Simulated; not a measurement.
Relaxation of [silene]+ (intended: bonds C1–Si2, C1–H3, C1–H4, Si2–H5, Si2–H6; positions of C1 and Si2 exchanged). Method: PBE/def2-TZVP, unrestricted.

Input:
```yaml
crystal:
  periodic: [false, false, false]
  atoms:
    - { symbol: C, position_ang: [0.7892, 0.0346, 0.0284] }
    - { symbol: Si, position_ang: [-0.9546, -0.0419, -0.0369] }
    - { symbol: H, position_ang: [-1.5707, 0.839, -0.089] }
    - { symbol: H, position_ang: [-1.4936, -0.9734, -0.0238] }
    - { symbol: H, position_ang: [1.6657, -1.1265, 0.1038] }
    - { symbol: H, position_ang: [1.5639, 1.2681, 0.0175] }
basis:
  gaussian: { orbitals: def2-TZVP }
hamiltonian:
  xc: pbe
total_charge: 1
magnetization:
  spin_polarized: true
  initial_magnetization: 1
relax:
  f_tol: 0.004
  max_steps: 150
  escape_saddle: false
```

Output:

```
[...]
integrals: 0.02 GiB planned
608 factors; their error is unknown
mean field: 0.23 GiB planned
mean field evaluation 1: about -8945.0254 eV, gradient 4.5e1 eV
mean field evaluation 2: about -8924.9254 eV, gradient 6.0e1 eV
mean field evaluation 4: about -8955.9147 eV, gradient 4.6e0 eV
mean field evaluation 8: about -8956.0457 eV, gradient 1.5e-1 eV
mean field evaluation 16: about -8956.0458 eV, gradient 4.6e-5 eV
mean field -8956.04582849 eV, -329.1286135712 hartree, gradient 4.6e-5 eV, S^2 0.755020; 0 other end points of the search recorded, 0 dependent functions left out
the calculation of the forces begins
reference -8956.04586680 eV, -329.1286149790 hartree; 12, 11 occupied and 80, 81 virtual orbitals, 608 factors
relax step   1: F+E_penalty+E_count = -8956.04582849 eV  Δ(F+E_penalty+E_count) = +0.000e0 eV  max|allowed force component| = 1.889e1 eV/Å  Δτ_max = 0.0000 Å  (29 SCF iters, accepted)
these checks for a lower state are left out or cut short: starts, cluster_reference, orbital_swaps, neighbouring_geometries, increment
integrals: 0.02 GiB planned
608 factors; their error is unknown
mean field: 0.24 GiB planned
mean field -8962.60828011 eV, -329.3697792199 hartree, gradient 1.5e-5 eV, S^2 0.753154; 0 other end points of the search recorded, 0 dependent functions left out
the calculation of the forces begins
reference -8962.60831861 eV, -329.3697806349 hartree; 12, 11 occupied and 80, 81 virtual orbitals, 608 factors
relax step   2: F+E_penalty+E_count = -8962.60828011 eV  Δ(F+E_penalty+E_count) = -6.562e0 eV  max|allowed force component| = 6.460e0 eV/Å  Δτ_max = 0.1979 Å  (35 SCF iters, accepted)
these checks for a lower state are left out or cut short: starts, cluster_reference, orbital_swaps, neighbouring_geometries, increment
integrals: 0.02 GiB planned
608 factors; their error is unknown
mean field: 0.23 GiB planned
mean field evaluation 32: about -8963.1025 eV, gradient 6.6e-6 eV
mean field -8963.10248325 eV, -329.3879408502 hartree, gradient 6.6e-6 eV, S^2 0.753137; 0 other end points of the search recorded, 0 dependent functions left out
the calculation of the forces begins
reference -8963.10252178 eV, -329.3879422663 hartree; 12, 11 occupied and 80, 81 virtual orbitals, 608 factors
relax step   3: F+E_penalty+E_count = -8963.10248325 eV  Δ(F+E_penalty+E_count) = -4.942e-1 eV  max|allowed force component| = 4.943e0 eV/Å  Δτ_max = 0.1040 Å  (30 SCF iters, accepted)
these checks for a lower state are left out or cut short: starts, cluster_reference, orbital_swaps, neighbouring_geometries, increment
integrals: 0.02 GiB planned
608 factors; their error is unknown
mean field: 0.23 GiB planned
mean field -8963.83846733 eV, -329.4149877664 hartree, gradient 2.1e-5 eV, S^2 0.753399; 0 other end points of the search recorded, 0 dependent functions left out
the calculation of the forces begins
reference -8963.83850527 eV, -329.4149891606 hartree; 12, 11 occupied and 80, 81 virtual orbitals, 608 factors
relax step   4: F+E_penalty+E_count = -8963.83846733 eV  Δ(F+E_penalty+E_count) = -7.360e-1 eV  max|allowed force component| = 1.286e0 eV/Å  Δτ_max = 0.1942 Å  (34 SCF iters, accepted)
these checks for a lower state are left out or cut short: starts, cluster_reference, orbital_swaps, neighbouring_geometries, increment
integrals: 0.02 GiB planned
608 factors; their error is unknown
mean field: 0.23 GiB planned
mean field -8964.21849615 eV, -329.4289535681 hartree, gradient 1.6e-5 eV, S^2 0.752991; 0 other end points of the search recorded, 0 dependent functions left out
the calculation of the forces begins
reference -8964.21853418 eV, -329.4289549655 hartree; 12, 11 occupied and 80, 81 virtual orbitals, 608 factors
relax step   5: F+E_penalty+E_count = -8964.21849615 eV  Δ(F+E_penalty+E_count) = -3.800e-1 eV  max|allowed force component| = 5.963e-1 eV/Å  Δτ_max = 0.1992 Å  (34 SCF iters, accepted)
these checks for a lower state are left out or cut short: starts, cluster_reference, orbital_swaps, neighbouring_geometries, increment
integrals: 0.02 GiB planned
608 factors; their error is unknown
mean field: 0.23 GiB planned
mean field -8964.27050006 eV, -329.4308646763 hartree, gradient 2.2e-5 eV, S^2 0.752983; 0 other end points of the search recorded, 0 dependent functions left out
the calculation of the forces begins
reference -8964.27053826 eV, -329.4308660804 hartree; 12, 11 occupied and 80, 81 virtual orbitals, 608 factors
relax step   6: F+E_penalty+E_count = -8964.27050006 eV  Δ(F+E_penalty+E_count) = -5.200e-2 eV  max|allowed force component| = 1.595e-1 eV/Å  Δτ_max = 0.1002 Å  (29 SCF iters, accepted)
these checks for a lower state are left out or cut short: starts, cluster_reference, orbital_swaps, neighbouring_geometries, increment
integrals: 0.02 GiB planned
608 factors; their error is unknown
mean field: 0.23 GiB planned
mean field -8964.27124328 eV, -329.4308919892 hartree, gradient 1.4e-5 eV, S^2 0.752977; 0 other end points of the search recorded, 0 dependent functions left out
the calculation of the forces begins
reference -8964.27128148 eV, -329.4308933930 hartree; 12, 11 occupied and 80, 81 virtual orbitals, 608 factors
relax step   7: F+E_penalty+E_count = -8964.27124328 eV  Δ(F+E_penalty+E_count) = -7.432e-4 eV  max|allowed force component| = 1.739e-2 eV/Å  Δτ_max = 0.0060 Å  (31 SCF iters, accepted)
these checks for a lower state are left out or cut short: starts, cluster_reference, orbital_swaps, neighbouring_geometries, increment
integrals: 0.02 GiB planned
608 factors; their error is unknown
mean field: 0.23 GiB planned
mean field evaluation 64: about -8964.2712 eV, gradient 6.8e-2 eV
mean field -8964.27125932 eV, -329.4308925786 hartree, gradient 1.5e-5 eV, S^2 0.752975; 0 other end points of the search recorded, 0 dependent functions left out
the calculation of the forces begins
reference -8964.27129751 eV, -329.4308939823 hartree; 12, 11 occupied and 80, 81 virtual orbitals, 608 factors
relax step   8: F+E_penalty+E_count = -8964.27125932 eV  Δ(F+E_penalty+E_count) = -1.604e-5 eV  max|allowed force component| = 1.337e-2 eV/Å  Δτ_max = 0.0016 Å  (22 SCF iters, accepted)
these checks for a lower state are left out or cut short: starts, cluster_reference, orbital_swaps, neighbouring_geometries, increment
integrals: 0.02 GiB planned
608 factors; their error is unknown
mean field: 0.23 GiB planned
mean field -8964.27126356 eV, -329.4308927347 hartree, gradient 5.1e-5 eV, S^2 0.752976; 0 other end points of the search recorded, 0 dependent functions left out
the calculation of the forces begins
reference -8964.27130176 eV, -329.4308941384 hartree; 12, 11 occupied and 80, 81 virtual orbitals, 608 factors
relax step   9: F+E_penalty+E_count = -8964.27126356 eV  Δ(F+E_penalty+E_count) = -4.247e-6 eV  max|allowed force component| = 9.791e-4 eV/Å  Δτ_max = 0.0004 Å  (20 SCF iters, accepted)
integrals: 0.02 GiB planned
608 factors; their error is unknown
mean field: 0.23 GiB planned
mean field -8964.27126356 eV, -329.4308927347 hartree, gradient 5.1e-5 eV, S^2 0.752976; 1 other end points of the search recorded, 0 dependent functions left out
the calculation of the forces begins
reference -8964.27130176 eV, -329.4308941384 hartree; 12, 11 occupied and 80, 81 virtual orbitals, 608 factors
Total energy: -8964.27130176 eV, -329.4308941384 hartree
Atom 0 at     0.951701     0.041804     0.037927 Å, force    -0.000979    -0.000079    -0.000057 eV/Å
Atom 1 at    -0.852681    -0.037470    -0.033949 Å, force     0.000625    -0.000345    -0.000079 eV/Å
Atom 2 at    -1.633367     1.218702    -0.109281 Å, force     0.000148    -0.000621     0.000073 eV/Å
Atom 3 at    -1.523780    -1.357490    -0.016522 Å, force     0.000000     0.000788     0.000019 eV/Å
Atom 4 at     1.568492    -0.861138     0.094337 Å, force    -0.000043    -0.000167     0.000026 eV/Å
Atom 5 at     1.489535     0.995492     0.027488 Å, force     0.000248     0.000424     0.000017 eV/Å
Dipole moment:    -0.017147    -0.000737    -0.000677 e Å
```

Vibrations at the relaxed geometry, end of the output:

```
mean field -8964.27126042 eV, -329.4308926192 hartree, gradient 7.2e-7 eV, S^2 0.752976; 0 other end points of the search recorded, 0 dependent functions left out
the calculation of the forces begins
reference -8964.27129862 eV, -329.4308940228 hartree; 12, 11 occupied and 80, 81 virtual orbitals, 608 factors
Total energy: -8964.27130176 eV, -329.4308941384 hartree
Atom 0 at     0.951701     0.041804     0.037927 Å, force    -0.000977    -0.000080    -0.000055 eV/Å
Atom 1 at    -0.852681    -0.037470    -0.033949 Å, force     0.000623    -0.000343    -0.000078 eV/Å
Atom 2 at    -1.633367     1.218702    -0.109281 Å, force     0.000149    -0.000621     0.000074 eV/Å
Atom 3 at    -1.523780    -1.357490    -0.016522 Å, force    -0.000000     0.000787     0.000019 eV/Å
Atom 4 at     1.568492    -0.861138     0.094337 Å, force    -0.000043    -0.000166     0.000025 eV/Å
Atom 5 at     1.489535     0.995492     0.027488 Å, force     0.000248     0.000423     0.000017 eV/Å
Dipole moment:    -0.017147    -0.000737    -0.000677 e Å
Vibrations: 313.65 489.03 608.23 777.02 816.87 827.61 909.05 1348.45 2230.02 2284.92 3056.65 3161.16 cm⁻¹, zero-point energy 1.042872 eV
```

Outcome: it is the intended molecule with like atoms exchanged; minimum. <S²> = 0.75. Bonds are judged by distance (1.2 times the sum of covalent radii, 1.32 for bridging hydrogen, 1.5 where pieces are held stiffly; atoms across a flat four-ring of two O, N, S or halogen bridges, and doubly bridged s-block atoms, are not joined).
